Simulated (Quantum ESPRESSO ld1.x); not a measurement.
Species: Th III. Configuration: [Rn] 5f1 6d1. Method: Dirac Kohn-Sham, LDA (Slater exchange, Perdew-Wang correlation), spin-unpolarised, spherical densities, point nucleus; open shells are shared between the two j in proportion to 2j + 1; computed with ld1.x of Quantum ESPRESSO 7.5.

Unscreened Slater integrals over Kohn-Sham orbitals (eV). Large and small components are both included. Empty in this configuration: 7s1/2.

\begin{tabular}{lr}
integral & value \\ \hline
F0(5f7/2,5f7/2) & 14.859 \\
F2(5f7/2,5f7/2) & 7.1553 \\
F4(5f7/2,5f7/2) & 4.5755 \\
F6(5f7/2,5f7/2) & 3.3228 \\
F0(5f7/2,6d5/2) & 10.030 \\
F2(5f7/2,6d5/2) & 3.8029 \\
F4(5f7/2,6d5/2) & 2.1712 \\
G1(5f7/2,6d5/2) & 2.8877 \\
G3(5f7/2,6d5/2) & 2.0302 \\
G5(5f7/2,6d5/2) & 1.4933 \\
F0(5f7/2,5f5/2) & 15.065 \\
F2(5f7/2,5f5/2) & 7.2620 \\
F4(5f7/2,5f5/2) & 4.6466 \\
G2(5f7/2,5f5/2) & 7.2559 \\
G4(5f7/2,5f5/2) & 4.6436 \\
G6(5f7/2,5f5/2) & 3.3735 \\
F0(5f7/2,6d3/2) & 10.318 \\
F2(5f7/2,6d3/2) & 4.0213 \\
G3(5f7/2,6d3/2) & 2.2152 \\
G5(5f7/2,6d3/2) & 1.6235 \\
F0(5f7/2,7s1/2) & 8.2443 \\
G3(5f7/2,7s1/2) & 0.87433 \\
F0(6d5/2,6d5/2) & 8.4369 \\
F2(6d5/2,6d5/2) & 4.5256 \\
F4(6d5/2,6d5/2) & 3.0292 \\
F0(6d5/2,5f5/2) & 10.086 \\
F2(6d5/2,5f5/2) & 3.7441 \\
F4(6d5/2,5f5/2) & 2.1166 \\
G1(6d5/2,5f5/2) & 2.7318 \\
G3(6d5/2,5f5/2) & 1.9415 \\
G5(6d5/2,5f5/2) & 1.4332 \\
F0(6d5/2,6d3/2) & 8.5822 \\
F2(6d5/2,6d3/2) & 4.5952 \\
G2(6d5/2,6d3/2) & 4.5873 \\
G4(6d5/2,6d3/2) & 3.0705 \\
F0(6d5/2,7s1/2) & 7.3639 \\
G2(6d5/2,7s1/2) & 2.8941 \\
F0(5f5/2,5f5/2) & 15.279 \\
F2(5f5/2,5f5/2) & 7.3778 \\
F4(5f5/2,5f5/2) & 4.7249 \\
F0(5f5/2,6d3/2) & 10.380 \\
F2(5f5/2,6d3/2) & 3.9650 \\
G1(5f5/2,6d3/2) & 3.0278 \\
G3(5f5/2,6d3/2) & 2.1254 \\
F0(5f5/2,7s1/2) & 8.2769 \\
G3(5f5/2,7s1/2) & 0.82570 \\
F0(6d3/2,6d3/2) & 8.7378 \\
F2(6d3/2,6d3/2) & 4.6811 \\
F0(6d3/2,7s1/2) & 7.4450 \\
G2(6d3/2,7s1/2) & 2.7367 \\
F0(7s1/2,7s1/2) & 6.7474 \\
\end{tabular}

Cost: the run behind this took 0.85 s on one thread (processor not recorded).
